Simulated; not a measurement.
Total energies of Ge₂C₃ from the program at PBE-D4/def2-TZVP, gas phase (1 Eh = 27.2114 eV = 2625.5 kJ/mol). The reference geometry is relaxed at PBE-D4/def2-SVP.

```xyz
5

Ge   -2.7276    1.3121    0.6459
Ge    2.7255   -1.3024   -0.6733
C     1.1452   -0.5612   -0.2672
C     0.0010   -0.0034    0.0107
C    -1.1440    0.5550    0.2839
```

| state | geometry | energy (Eh) |
| --- | --- | --- |
| charge 0 singlet | reference | -4267.48692 |
| charge 1 doublet | reference | -4267.19518 |
| charge 1 doublet | relaxed at PBE-D4/def2-SVP | -4267.19830 |
| charge 0 triplet | relaxed at PBE-D4/def2-SVP | -4267.43570 |
| charge 0 quintet | relaxed at PBE-D4/def2-SVP | -4267.38784 |
| free Ge atom (triplet) | – | -2076.60177 |
| free C atom (triplet) | – | -37.79597 |

**Question.** Work out the vertical ionisation energy to the doublet.

**Answer.** E(charge 1 doublet) − E(charge 0 singlet) = -4267.19518 − (-4267.48692) = 0.29174 Eh = 7.94 eV. For comparison, −ε of the highest occupied level is 5.54 eV at this level, 2.40 eV less.

**Question.** How much does the charge 1 doublet relax, and what is the adiabatic ionisation energy?

**Answer.** Relaxation: -4267.19518 − (-4267.19830) = 0.00312 Eh = 0.08 eV. Adiabatic ionisation energy: 0.28862 Eh = 7.85 eV, without zero-point energy. 

**Question.** Which of the charge 0 states is lowest, and how far above it are the others?

**Answer.** The singlet. triplet: -4267.43570 − (-4267.48692) = 0.05122 Eh = 134.5 kJ/mol; quintet: -4267.38784 − (-4267.48692) = 0.09908 Eh = 260.1 kJ/mol.

**Question.** What is the binding energy per atom against free atoms?

**Answer.** Atoms: 2 × (-2076.60177) + 3 × (-37.79597) = -4266.59145 Eh. Binding: -4266.59145 − (-4267.48692) = 0.89547 Eh = 24.37 eV, or 4.87 eV for each of 5 atoms (no zero-point energy, no counterpoise term).

The structure comes from a short search, and lower isomers may exist.

Run times: 5 timed runs behind this (PBE-D4/def2-TZVP single point; inputs of 5 atoms) took 1.4 to 20 s of wall time each (median 11 s), on 4 threads of Arm Neoverse V2. Launch command: `dft run in.yaml --threads 4 --pin off --events-out ev --progress --plain --max-ram 4787MiB`. The hosts were shared, so the times are rough. The program was a development build.
